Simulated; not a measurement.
Computed with an electronic-structure code on PBE0-D4/def2-TZVP structures; ΔE is electronic, products minus reactants. CCSD(T)/CBS is the MP2 limit (def2-TZVPP, def2-QZVPP) plus CCSD(T) − MP2 in def2-TZVPP, frozen cores. This one scheme is used for every species. Functionals use def2-TZVPP. For Se outer-core shells are correlated without core-valence functions, which leaves a few kJ/mol of doubt a bond. Scalar relativity is left out up to krypton. One conformer a species, not always the lowest.

Reaction (silylene formation by 1,1-elimination): `C[SiH](Cl)[SeH]` → `C[SeH]` + `[SiH]Cl`

Task: Is it downhill or uphill in electronic energy at CCSD(T)/CBS, and by how much? (Best estimate.)

Result: Computed: Uphill: ΔE = +320.4 kJ/mol.

Task: What do these levels give: r2SCAN0-D4, ωB97X-V, PBE, BLYP, r2SCAN0, HF/CBS(def2)? (Estimate.)

Result: The calculation gave: r2SCAN0-D4 342.9, ωB97X-V 325.5, PBE 302.6, BLYP 267.5, r2SCAN0 339.2, HF/CBS(def2) 296.4 kJ/mol.

Largest T1 diagnostic among the species: 0.013.

From r2SCAN to r2SCAN0 (25 % exact exchange), in def2-TZVPP and without D4, ΔE moves by +4.8 kJ/mol. Leaving LDA and LC-ωPBE aside and taking each functional with its dispersion term where it has one, the values, not all of them listed here, spread over 52.3 kJ/mol, from BLYP-D4 to r2SCAN0-D4. LDA lies +38.7 kJ/mol from PBE without D4.

Wall times of runs on species here (3 to 9 atoms): BLYP-D4/def2-TZVPP single point (3 runs), 1.1 to 1.4 s each; r2SCAN0-D4/def2-TZVPP single point (3 runs), 2.3 to 3 s each; MP2/def2-QZVPP single point (2 runs), 9.5 to 14 s each; PBE0-D4/def2-TZVP vibrational analysis (3 runs), 11 to 85 s each. They ran on 2 to 4 threads of Intel Xeon Platinum 8581C (where recorded). Some hosts were shared, and the program was a development build.
